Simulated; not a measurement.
Species: O. Configuration: [He] 2s1.5 2p4 3d0.5 (fractional occupations, a model configuration). All-electron calculation, non-relativistic Kohn-Sham, SOGGA, spin-unpolarised, spherical densities, point nucleus. Program: a radial shooting solver on a logarithmic mesh with Libxc functionals.

Radial electron density D(r) = 4 pi r^2 rho(r):

r (bohr)  D(r) (e/bohr)
0.006257         0.1370
0.007226         0.1799
0.008345         0.2357
0.009638         0.3080
0.01113          0.4011
0.01275          0.5130
0.01473          0.6629
0.01701          0.8525
0.01964           1.090
0.02269           1.385
0.0262            1.747
0.03026           2.184
0.03494           2.703
0.04036           3.308
0.04623           3.955
0.05339           4.710
0.06166           5.513
0.07122           6.326
0.08225           7.096
0.09498           7.757
0.1097            8.234
0.1267            8.452
0.1463            8.355
0.1676            7.956
0.1936            7.235
0.2236            6.291
0.2582            5.262
0.2982            4.316
0.3444            3.612
0.3977            3.252
0.4593            3.255
0.5304            3.545
0.6077            3.942
0.7018            4.320
0.8106            4.497
0.9361            4.377
1.081             3.952
1.249             3.295
1.442             2.524
1.665             1.768
1.923             1.126
2.203            0.6704
2.545            0.3492
2.939            0.1625
3.394           0.06678
3.919           0.02414
4.527          0.008434
5.228          0.004387
6.037          0.004971
6.972          0.007415
7.988           0.01100
9.225           0.01616
10.65           0.02268
12.3            0.02990
14.21           0.03631
16.41           0.03949
18.95           0.03325
21.89           0.01876
25.28          0.008249
28.96          0.002892
33.45         0.0006937
38.63         0.0001188

D(r) has 3 maxima, at r = 0.131, 0.824, 16.5 bohr, and minima at 0.427, 5.48 bohr, inside which lie 2.22, 7.50 electrons.

The calculation behind this took 0.13 s of wall time on one thread (processor not recorded).
